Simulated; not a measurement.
Total energies of trans-Cr(acnac)2 (C₁₀H₁₆CrN₂O₂) from the program at CAM-B3LYP-D4/def2-TZVP, gas phase (1 Eh = 27.2114 eV = 2625.5 kJ/mol). The reference geometry is relaxed at PBE-D4/def2-SVP.

```xyz
31

Cr    0.0010    0.0003    0.0004
O     0.4078   -1.4663   -1.2275
C     0.6420   -2.7095   -0.9601
C     0.9228   -3.5761   -2.1668
C     0.6494   -3.2724    0.3273
C     0.3991   -2.5542    1.5315
C     0.4438   -3.3046    2.8457
N     0.1296   -1.2545    1.5452
H     1.1220   -4.6310   -1.9024
H     0.0596   -3.5330   -2.8634
H     1.7944   -3.1692   -2.7208
H     0.8639   -4.3460    0.4132
H     0.6698   -4.3781    2.7090
H    -0.5291   -3.2185    3.3740
H     1.2164   -2.8691    3.5139
H    -0.0292   -0.8709    2.4863
O    -0.4055    1.4671    1.2281
C    -0.6388    2.7104    0.9604
C    -0.9188    3.5776    2.1669
C    -0.6463    3.2730   -0.3272
C    -0.3976    2.5542   -1.5314
C    -0.4494    3.3029   -2.8463
N    -0.1283    1.2545   -1.5447
H    -1.1123    4.6336    1.9027
H    -1.7940    3.1745    2.7179
H    -0.0580    3.5297    2.8661
H    -0.8599    4.3468   -0.4132
H    -0.6375    4.3834   -2.7073
H    -1.2530    2.8918   -3.4934
H     0.5061    3.1833   -3.3987
H     0.0299    0.8704   -2.4857
```

```csv
state,geometry,energy (Eh)
charge 0 quintet,reference,-1695.28594
charge 1 quartet,reference,-1695.04144
free Cr atom (septet),–,-1044.47059
free O atom (triplet),–,-75.07325
free C atom (triplet),–,-37.83702
free N atom (quartet),–,-54.58263
free H atom (doublet),–,-0.49881
```

Single mean-field runs in def2-TZVP are fitted with def2-universal-jkfit.

Other spin states of the ions weren't run at this level and may lie lower.

**Question.** Work out the vertical ionisation energy to the quartet.

**Answer.** E(charge 1 quartet) − E(charge 0 quintet) = -1695.04144 − (-1695.28594) = 0.24450 Eh = 6.65 eV. For comparison, −ε of the highest occupied level of the spin that leaves is 6.24 eV at this level, 0.41 eV less.

**Question.** What is the binding energy per atom against free atoms?

**Answer.** Atoms: 1 × (-1044.47059) + 2 × (-75.07325) + 10 × (-37.83702) + 2 × (-54.58263) + 16 × (-0.49881) = -1690.13351 Eh. Binding: -1690.13351 − (-1695.28594) = 5.15243 Eh = 140.20 eV, or 4.52 eV for each of 31 atoms (no zero-point energy, no counterpoise term).

At CAM-B3LYP-D4/def2-TZVP the charge 1 quartet is spin-contaminated (final ⟨S²⟩ up to 4.04, 3.75 for a pure state).  The singlet lies 2.94 eV above the quintet at this level but is left out (at the level of its geometry, an occupied level 0.61 eV above an empty one). The triplet lies 1.37 eV above the quintet at this level but is left out (at the level of its geometry, ⟨S²⟩ 2.62, where a pure state has 2.00).

Run times: of two timed runs behind this (CAM-B3LYP-D4/def2-TZVP single point; inputs of 31 atoms), the shorter needed 7.5 s of wall time and the longer 10 s, on one NVIDIA H100 GPU, with 2 threads of AMD EPYC 7R13. Launch command: `dft run in.yaml --threads 2 --pin off --events-out ev --progress --plain --max-ram 22528MiB --backend cuda --devices 0, --max-vram 18GiB`. The hosts and some GPUs were shared, so the times are rough. The program was a development build.
